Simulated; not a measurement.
**Isomers**

Structures of C₂H₅BS, singlet, relaxed at PBE0-D4/def2-TZVP (vibrations not checked; lower isomers may exist, and structures with a doubtful reference or unclear bonds are left out). Computed with an electronic-structure code (basis: def2-TZVPP); correlated methods freeze the cores. B3LYP uses VWN-RPA correlation.

(1) Rank them by CCSD(T) energy, lowest first, and give each one's height above the lowest. Links in brackets join atoms within 1.22 times the sum of their covalent radii (1.1 for two metals). (An estimate is asked for; the value comes from the calculation.)
A.
C₂H₅BS ([CH3][B]1[CH2][S]1)
```
9
angstrom
C -0.3784 1.1220 -0.7891
B -0.0852 -0.2583 -0.1651
C 0.4966 -1.0345 1.0242
S -0.2260 -1.9870 -0.4045
H -0.8622 1.0721 -1.7646
H -1.0113 1.7057 -0.1118
H 0.5543 1.6880 -0.8871
H -0.0567 -1.1437 1.9533
H 1.5689 -1.1641 1.1448
```
B.
C₂H₅BS ([CH2]1[BH]2[CH2][S]12)
```
9
angstrom
B 0.3837 -0.1151 -0.6857
C -0.8116 0.8432 -0.9857
S -1.2358 -0.2757 0.4270
C 0.5363 0.0402 0.8602
H 0.7881 -1.0033 -1.3674
H -1.4380 0.6786 -1.8589
H 0.9773 -0.7603 1.4488
H 0.6257 1.0172 1.3307
H -0.8162 1.8762 -0.6439
```
C.
C₂H₅BS ([CH2][CH][BH][SH])
```
9
angstrom
B 0.0367 0.6172 -0.8464
C 0.1264 -0.2455 0.4227
S 1.3669 1.6195 -1.4749
C -0.9134 -0.9750 0.8368
H -0.9663 0.6581 -1.4958
H 2.2914 1.3418 -0.5377
H 1.0414 -0.2811 1.0132
H -0.8769 -1.5932 1.7293
H -1.8489 -0.9758 0.2853
```
D.
C₂H₅BS ([BH]1[CH2][CH2][S]1)
```
9
angstrom
B 1.1209 0.5752 0.4282
C -0.0742 0.4208 -0.5835
S 0.6083 -0.7632 1.4923
C -0.6918 -0.7591 0.1895
H -0.7354 1.2900 -0.6522
H 0.2174 0.1662 -1.6070
H 2.0672 1.2921 0.5279
H -0.7117 -1.7067 -0.3485
H -1.6763 -0.5695 0.6171
```

(2) Do PBE-D4, r2SCAN-D4, PBE0-D4, B3LYP-D4, wB97M-V, HF, MP2 give the same order? (Judge from chemistry; the calculation decides.)

The T1 diagnostic stays at or below 0.015.

For scale, one of the runs: CCSD(T)/def2-TZVPP, 205 basis functions, launched by `dft run in.yaml --threads 2 --pin off --events-out ev --progress --plain --max-ram 4352MiB`. Time: 70 s of wall clock on 2 CPU threads of an Arm Neoverse V2; the host was shared. Peak host memory: 2.6 GiB.

Answers

(1) By the calculation: A (0.00 kcal/mol), C (2.14 kcal/mol), D (3.73 kcal/mol), B (16.17 kcal/mol). Heights count from the lowest.

(2) By the calculation: Lowest first: PBE-D4 A < D < C < B; PBE0-D4 A < D < C < B; wB97M-V A < D < C < B; HF C < A < D < B; MP2 A < D < C < B. The others agree with CCSD(T).
